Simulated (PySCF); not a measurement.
Method: PBE-D3(BJ)/def2-TZVP // BP86-D3(BJ)/def2-SVP run with PySCF 2.14.0. Isolated molecules, 0 K electronic values unless said otherwise. One relaxed conformer stands for a flexible species; it need not be the lowest. 

Reference species: [Mo(CO)5(CS)] (neutral, multiplicity 1).

```json
{
  "HOMO": "-6.29 eV",
  "LUMO": "-3.31 eV",
  "HOMO–LUMO gap": "2.98 eV"
}
```

Changed species: [Mo(CO)5(H2O)] (L = H2O; the reference has L = CS).

Q: Give the shifts of the HOMO, LUMO and HOMO–LUMO gap.

A: the HOMO rises by 0.64 eV, to -5.65 eV; the LUMO is nearly the same; the HOMO–LUMO gap decreases by 0.64 eV, to 2.34 eV.
